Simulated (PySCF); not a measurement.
NICS in rings of unrelated molecules.

Definitions: NICS(0) = −σiso at the ring centroid; NICS(1) = −σiso and NICS(1)zz = −σzz at ±1 Å along the ring normal z. Level: GIAO PBE0/pcSseg-1 (PySCF, non-relativistic, gas phase) on the GFN2-xTB geometries, one conformer each. Atom numbers follow the mapped SMILES.

Question: Order these rings by mean NICS(1)zz, lowest (most negative) first (ppm).
A. ring C3–C4–C5 in `[SiH3:1][CH2:2][C:3]1=[CH:4][CH2:5]1`
B. ring C5–N6–C7–N8–O9 in `[CH3:1][CH:2]([CH3:3])[CH2:4][c:5]1[n:6][cH:7][n:8][o:9]1`
C. ring C3–C4–C5–C6–C7 in `[CH3:1][CH2:2][C@H:3]1[CH2:4][CH2:5][CH2:6][C+:7]1[CH3:8]` (charge +1)
D. ring C4–C5–C6–C7–O9 in `[CH3:1][C:2](=[O:3])[c:4]1[cH:5][cH:6][c:7]([OH:8])[o:9]1`
E. ring C3–P4–P5–C6–P9 in `[CH2:1]=[CH:2][c:3]1[p:4][p:5][c:6]([CH2:7][CH3:8])[p-:9]1` (charge -1)
F. ring Si3–C4–Si5–C6 in `[CH3:1][NH:2][SiH:3]1[CH2:4][SiH2:5][CH2:6]1`
G. ring N4–N5–C6–C7–N9 in `[CH:1]#[C:2][CH2:3][n:4]1[n:5][cH:6][c:7]([SiH3:8])[n:9]1`

Answer: G (-34.2), B (-28.3), E (-23.1), D (-20.8), A (-16.0), C (-2.9), F (5.1).

```csv
SMILES,ring,NICS(0),NICS(1),NICS(1)zz,HOMA,rms pucker (Å),ring atoms with four or more neighbours
C#CCn1ncc([SiH3])n1,5-membered ring with 3 N; formal bonds all aromatic,-13.5,-13.6,-34.2,0.98,0.00,0
CC(C)Cc1ncno1,5-membered ring with 2 N and O; formal bonds all aromatic,-11.2,-10.9,-28.3,0.64,0.00,0
C=Cc1ppc(CC)[p-]1,5-membered ring with 3 P; formal bonds all aromatic,-9.1,-10.5,-23.1,–,0.00,0
CC(=O)c1ccc(O)o1,5-membered ring with O; formal bonds all aromatic,-11.0,-8.9,-20.8,0.42,0.00,0
[SiH3]CC1=CC1,"3-membered carbocycle; formal bonds 1 double, 2 single",-31.0,-7.4,-16.0,–,0.00,1
CC[C@H]1CCC[C+]1C,5-membered carbocycle; formal bonds all single,1.0,-3.7,-2.9,–,0.15,4
CN[SiH]1C[SiH2]C1,4-membered ring with 2 Si; formal bonds all single,0.9,-0.9,5.1,–,0.01,4
```

NICS(0) gives another order. The isotropic NICS(1) gives the same order. HOMA uses Krygowski's 1993 parameters; it is left out where a ring has a four-coordinate atom, a triple bond, no multiple bond or a kind of bond without parameters. NICS(1) and NICS(1)zz are means over the two faces.

Time and hardware: 7 timed runs behind this (PBE0/pcSseg-1 NMR shielding; inputs of 13 to 23 atoms) took 10 s to 2.3 min of wall time each (median 41 s), on one thread of Arm Neoverse V1 or Arm Neoverse V2 (where recorded). Some hosts were shared with other jobs, which can slow a run.
